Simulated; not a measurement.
All-electron atom: Fr58+ in [Ar] 3d10 4s1.

Calculated with a radial shooting solver on a logarithmic mesh with Libxc functionals: non-relativistic Kohn-Sham, TPSS, spin-polarised, spherical densities, point nucleus; open shells are filled with parallel spins first (spin-orbit coupling, left out, can overturn this in heavy ions); meta-GGA in the generalised Kohn-Sham scheme; relativity is left out, which matters for an element this heavy.

Energy parts (eV):
total: -537218.02
kinetic: 537173.28
electron-nucleus: -1155427.65
Hartree: 88309.98
exchange-correlation: -7273.63

Orbitals (lengths in bohr, moments of r in powers of bohr; <r^-3> diverges for s and p1/2; r(max) is where P^2 peaks):
orbital	occ.	eigenvalue (eV)	r(max)	<r^-3>	<r^2>
1s up	1	-92858.96	0.01154	-	0.0004036
1s down	1	-92857.68	0.01154	-	0.0004036
2s up	1	-18637.70	0.06245	-	0.006195
2s down	1	-18636.83	0.06245	-	0.006195
2p up	3	-18120.33	0.04838	23730	0.004555
2p down	3	-18119.40	0.04838	23720	0.004555
3s up	1	-6899.897	0.1674	-	0.03595
3s down	1	-6897.948	0.1674	-	0.03592
3p up	3	-6660.138	0.1569	5586	0.03274
3p down	3	-6658.301	0.1569	5588	0.03272
3d up	5	-6226.088	0.1223	1010	0.02469
3d down	5	-6224.676	0.1223	1010	0.02468
4s up	1	-3547.950	0.3397	-	0.1291
4s down	0	-3538.119	0.3396	-	0.1289

The highest occupied level is 4s up at -3547.9 eV. The spin density at the nucleus is 2021 e/bohr^3 (1s 6, 2s 2, 3s -2, 4s 2015). Spin moment in Bohr magnetons: 1. Summed over all electrons, <r^2> = 0.6847 bohr^2, which gives a Langevin (diamagnetic) susceptibility term of -0.542 x 10^-6 cm^3/mol. The density falls to 0.001 e/bohr^3 at r = 0.77 bohr.

Run time: the run behind this took 0.11 s on one thread (processor not recorded).
